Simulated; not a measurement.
One composition, many first guesses: H4HfO4, drawn as [OH][Hf]([OH])([OH])[OH]. Multiplicity 1 throughout.

Atoms are numbered as in this geometry, which each start damages in one way:

```xyz
9

O      0.3856     1.9146    -1.5559
Hf     0.1136    -0.0368     0.1972
O     -1.4261     0.4431     1.6934
O     -0.6654    -1.8388    -1.3489
O      2.2856    -0.4553     0.9169
H     -0.5656     2.1610    -1.5736
H     -1.3368     0.7479     2.6136
H     -1.6361    -1.8793    -1.2933
H      2.8453    -1.0564     0.3505
```
Charge 0, spin multiplicity 1.

Calculation: PBE0/def2-TZVP with def2 ECPs, restricted.

```json
[
 {"": "A", "start": "every atom displaced at random, sigma 0.10 A", "first stationary point": "minimum", "final structure": "same bonds", "point group": "S4", "ΔE (kcal/mol)": "0.0"},
 {"": "B", "start": "bond O1-H6 stretched by 0.5 A", "first stationary point": "minimum", "final structure": "same bonds", "point group": "S4", "ΔE (kcal/mol)": "0.0"},
 {"": "C", "start": "every atom displaced at random, sigma 0.20 A", "first stationary point": "minimum", "final structure": "same bonds", "point group": "S4", "ΔE (kcal/mol)": "0.0"},
 {"": "D", "start": "bond O5-H9 stretched by 1.4 A", "first stationary point": "minimum", "final structure": "same bonds", "point group": "S4", "ΔE (kcal/mol)": "0.0"},
 {"": "E", "start": "all coordinates scaled by 1.40", "first stationary point": "minimum", "final structure": "same bonds", "point group": "S4", "ΔE (kcal/mol)": "0.0"},
 {"": "F", "start": "H8 moved onto O1", "first stationary point": "minimum", "final structure": "lost O–H; formed O–H (bonds: 4 Hf–O, 4 H–O)", "point group": "C1", "ΔE (kcal/mol)": "44.9"},
 {"": "G", "start": "all coordinates scaled by 0.85", "first stationary point": "minimum", "final structure": "same bonds", "point group": "S4", "ΔE (kcal/mol)": "0.0"}
]
```

ΔE is the electronic energy of the final structure above the lowest one found. Bonds are judged by distance (1.2 times the sum of covalent radii, 1.32 for bridging hydrogen, 1.5 where pieces are held stiffly; atoms across a flat four-ring of two O, N, S or halogen bridges, and doubly bridged s-block atoms, are not joined). These are local relaxations, not a global search.
Spin–orbit coupling is left out, which matters for heavy atoms.
